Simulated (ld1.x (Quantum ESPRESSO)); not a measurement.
# Cl (Z = 17): RRKJ pseudisation with PBE, scalar-relativistic reference atom.

ld1.x (Quantum ESPRESSO) 7.5 was run on this input:

```
&input
   title='Cl', zed=17., rel=1, dft='PBE', iswitch=3,
   config='[Ne] 3s2 3p5 3d-2',
   nld=3, rlderiv=1.30, eminld=-4.0, emaxld=5.0, deld=0.02
 /
 &inputp
   pseudotype=2, tm=.false., rho0=0.005, lloc=0,
   nlcc=.true., new_core_ps=.true., rcore=0.70,
   file_pseudopw='Cl.UPF', file_wfcaegen='ae.wfc', file_wfcncgen='nc.wfc', file_beta='beta', file_chi='chi'
 /
3
3P  2  1   5.00   0.00  1.20  1.20  0.0
3D  3  2  -2.00   0.15  1.10  1.10  0.0
3S  1  0   2.00   0.00  1.20  1.20  0.0
 &test
   configts(1)='3s2 3p5'
 /
```

Command:

```bash
ld1.x < Cl.in > Cl.out
```

Resulting log (shortened: banner, matrices, multipoles, cross overlaps and the repeated all-electron block are left out):

```
Program LD1 v.7.5
     --------------------------- All-electron run ----------------------------

     Cl
     scalar relativistic calculation

     atomic number is 17.00
     dft =PBE   lsd =0 sic =0 latt =0  beta=0.20 tr2=1.0E-14
     Exchange-correlation= PBE
                           (   1   4   3   4   0   0   0)
     mesh =1157 r(mesh) = 101.16842 a.u. xmin = -7.00 dx = 0.01250
     1 Ry =  13.60569312 eV, c = 137.03599908

     n l     nl                  e(Ry)          e(Ha)          e(eV)
     1 0     1S 1( 2.00)      -202.2174      -101.1087     -2751.3077
     2 0     2S 1( 2.00)       -18.5729        -9.2865      -252.6974
     2 1     2P 1( 6.00)       -14.0845        -7.0423      -191.6299
     3 0     3S 1( 2.00)        -1.5208        -0.7604       -20.6920
     3 1     3P 1( 5.00)        -0.6317        -0.3159        -8.5952

     final scf error:  8.4E-15 reached in  29 iterations

     Etot =    -922.868208 Ry,    -461.434104 Ha,  -12556.261628 eV

     Ekin =     927.016870 Ry,     463.508435 Ha,   12612.707055 eV
     Encl =   -2200.751035 Ry,   -1100.375518 Ha,  -29942.743228 eV
     Eh   =     407.011500 Ry,     203.505750 Ha,    5537.673572 eV
     Exc  =     -56.145543 Ry,     -28.072771 Ha,    -763.899028 eV

     normalization and overlap integrals

     s(1S/1S) =  1.000000  <r> =   0.0910  <r2> =    0.0111  r(max) =   0.0596
     s(2S/2S) =  1.000000  <r> =   0.4442  <r2> =    0.2345  r(max) =   0.3603
     s(2P/2P) =  1.000000  <r> =   0.4069  <r2> =    0.2064  r(max) =   0.3025
     s(3S/3S) =  1.000000  <r> =   1.5356  <r2> =    2.7455  r(max) =   1.2895
     s(3P/3P) =  1.000000  <r> =   1.8437  <r2> =    4.1034  r(max) =   1.4252

     ------------------------ End of All-electron run ------------------------

     --------------------- Generating NC pseudopotential ---------------------

      Generating local pot.: lloc=0, matching radius rcloc =   1.2000

      Computing core charge for nlcc:

       r > 0.71 : true rho core
      Core charge pseudized with two Bessel functions
      Integrated core pseudo-charge :   6.33

      Wfc   3P  rcut= 1.211  Estimated cut-off energy=      116.85 Ry
      This function has    0 nodes for 0 < r <    1.211

      Wfc   3D  rcut= 1.096  Estimated cut-off energy=      187.55 Ry
      This function has    0 nodes for 0 < r <    1.096

     ------------------- End of pseudopotential generation -------------------

     Computing logarithmic derivative in   1.29765
     Computing logarithmic derivative in   1.29765
     Computing the partial wave expansion
       no projector for channel:   0
     R is outside the sphere for l=    1 j= 0.00
     R is outside the sphere for l=    2 j= 0.00

     ---------------------- Testing the pseudopotential ----------------------

     Cl
     scalar relativistic calculation

     atomic number is 17.00   valence charge is  7.00
     dft =PBE   lsd =0 sic =0 latt =0  beta=0.20 tr2=1.0E-14
     mesh =1157 r(mesh) = 101.16842 xmin = -7.00 dx = 0.01250

     n l     nl             e AE (Ry)        e PS (Ry)    De AE-PS (Ry)
     1 0     3S   1( 2.00)       -1.52083       -1.52085        0.00002
     2 1     3P   1( 5.00)       -0.63174       -0.63174        0.00000

     eps = 2.8E-15  iter = 19

     Etot =    -922.868208 Ry,    -461.434104 Ha,  -12556.261628 eV
     Etotps =   -47.664459 Ry,     -23.832230 Ha,    -648.508007 eV

     Ekin =      10.826512 Ry,       5.413256 Ha,     147.302195 eV
     Encl =     -58.649049 Ry,     -29.324525 Ha,    -797.960966 eV
     Ehrt =      25.289107 Ry,      12.644553 Ha,     344.075826 eV
     Ecxc =     -23.823262 Ry,     -11.911631 Ha,    -324.131997 eV
     (Ecc =     -17.678423 Ry,      -8.839211 Ha,    -240.527197 eV)
     Epseu=      -1.307766 Ry,      -0.653883 Ha,     -17.793065 eV

     ---------------------- End of pseudopotential test ----------------------
```

Generation and configuration tests took about 1.1 s on one core of a shared server CPU.

Transferability test of the new file with ld1.x, input:

```
&input
   title='Cl', zed=17., rel=1, dft='PBE', iswitch=2,
   config='[Ne] 3s2 3p5 3d-2'
 /
 &test
   file_pseudo='Cl.UPF', nconf=8,
   configts(1)='3s2 3p5',
   configts(2)='3s2 3p4',
   configts(3)='3s2 3p3',
   configts(4)='3s2 3p2',
   configts(5)='3s2 3p5.3',
   configts(6)='3s2 3p4.5',
   configts(7)='3s1 3p5',
   configts(8)='3s2 3p1'
 /
```

```bash
ld1.x < Cl.test.in > Cl.test.out
```

Pseudopotential blocks of its output, shortened (energy terms left out):

```
     ---------------------- Testing the pseudopotential ----------------------

     n l     nl             e AE (Ry)        e PS (Ry)    De AE-PS (Ry)
     1 0     3S   1( 2.00)       -1.52083       -1.52085        0.00002
     2 1     3P   1( 5.00)       -0.63174       -0.63174        0.00000

     eps = 1.5E-15  iter = 15

     Etot =    -922.868208 Ry,    -461.434104 Ha,  -12556.261628 eV
     Etotps =   -47.664460 Ry,     -23.832230 Ha,    -648.508011 eV

     ---------------------- End of pseudopotential test ----------------------

          ---------------------- Testing the pseudopotential ----------------------

     n l     nl             e AE (Ry)        e PS (Ry)    De AE-PS (Ry)
     1 0     3S   1( 2.00)       -2.35887       -2.35794       -0.00093
     2 1     3P   1( 4.00)       -1.42777       -1.42699       -0.00078

     eps = 3.0E-15  iter = 16

     Etot =    -921.848393 Ry,    -460.924196 Ha,  -12542.386341 eV
     Etotps =   -46.644869 Ry,     -23.322435 Ha,    -634.635776 eV
     dEtot_ae =       1.019815 Ry
     dEtot_ps =       1.019590 Ry,   Delta E=       0.000224 Ry

     ---------------------- End of pseudopotential test ----------------------

          ---------------------- Testing the pseudopotential ----------------------

     n l     nl             e AE (Ry)        e PS (Ry)    De AE-PS (Ry)
     1 0     3S   1( 2.00)       -3.30131       -3.29829       -0.00302
     2 1     3P   1( 3.00)       -2.32879       -2.32602       -0.00276

     eps = 4.3E-15  iter = 11

     Etot =    -919.978069 Ry,    -459.989035 Ha,  -12516.939290 eV
     Etotps =   -44.776058 Ry,     -22.388029 Ha,    -609.209310 eV
     dEtot_ae =       2.890138 Ry
     dEtot_ps =       2.888401 Ry,   Delta E=       0.001737 Ry

     ---------------------- End of pseudopotential test ----------------------

          ---------------------- Testing the pseudopotential ----------------------

     n l     nl             e AE (Ry)        e PS (Ry)    De AE-PS (Ry)
     1 0     3S   1( 2.00)       -4.32741       -4.32087       -0.00654  !
     2 1     3P   1( 2.00)       -3.31582       -3.30945       -0.00637  !

     eps = 4.2E-16  iter =  9

     Etot =    -917.162526 Ry,    -458.581263 Ha,  -12478.631870 eV
     Etotps =   -41.964741 Ry,     -20.982370 Ha,    -570.959386 eV
     dEtot_ae =       5.705682 Ry
     dEtot_ps =       5.699719 Ry,   Delta E=       0.005963 Ry

     ---------------------- End of pseudopotential test ----------------------

          ---------------------- Testing the pseudopotential ----------------------

     n l     nl             e AE (Ry)        e PS (Ry)    De AE-PS (Ry)
     1 0     3S   1( 2.00)       -1.29508       -1.29521        0.00013
     2 1     3P   1( 5.30)       -0.41816       -0.41824        0.00008

     eps = 8.6E-15  iter = 19

     Etot =    -923.025344 Ry,    -461.512672 Ha,  -12558.399577 eV
     Etotps =   -47.821623 Ry,     -23.910811 Ha,    -650.646324 eV
     dEtot_ae =      -0.157136 Ry
     dEtot_ps =      -0.157163 Ry,   Delta E=       0.000027 Ry

     ---------------------- End of pseudopotential test ----------------------

          ---------------------- Testing the pseudopotential ----------------------

     n l     nl             e AE (Ry)        e PS (Ry)    De AE-PS (Ry)
     1 0     3S   1( 2.00)       -1.92498       -1.92464       -0.00034
     2 1     3P   1( 4.50)       -1.01498       -1.01471       -0.00027

     eps = 1.4E-15  iter = 18

     Etot =    -922.457888 Ry,    -461.228944 Ha,  -12550.678939 eV
     Etotps =   -47.254163 Ry,     -23.627081 Ha,    -642.925634 eV
     dEtot_ae =       0.410320 Ry
     dEtot_ps =       0.410297 Ry,   Delta E=       0.000023 Ry

     ---------------------- End of pseudopotential test ----------------------

          ---------------------- Testing the pseudopotential ----------------------

     n l     nl             e AE (Ry)        e PS (Ry)    De AE-PS (Ry)
     1 0     3S   1( 1.00)       -2.40591       -2.40489       -0.00102
     2 1     3P   1( 5.00)       -1.46886       -1.46794       -0.00092

     eps = 1.3E-15  iter = 16

     Etot =    -920.914288 Ry,    -460.457144 Ha,  -12529.677196 eV
     Etotps =   -45.710879 Ry,     -22.855439 Ha,    -621.928192 eV
     dEtot_ae =       1.953920 Ry
     dEtot_ps =       1.953581 Ry,   Delta E=       0.000339 Ry

     ---------------------- End of pseudopotential test ----------------------

          ---------------------- Testing the pseudopotential ----------------------

     n l     nl             e AE (Ry)        e PS (Ry)    De AE-PS (Ry)
     1 0     3S   1( 2.00)       -5.42254       -5.41109       -0.01145  !
     2 1     3P   1( 1.00)       -4.37518       -4.36346       -0.01172  !

     eps = 6.0E-15  iter =  9

     Etot =    -913.322754 Ry,    -456.661377 Ha,  -12426.389116 eV
     Etotps =   -38.133628 Ry,     -19.066814 Ha,    -518.834438 eV
     dEtot_ae =       9.545454 Ry
     dEtot_ps =       9.530832 Ry,   Delta E=       0.014622 Ry

     ---------------------- End of pseudopotential test ----------------------
```
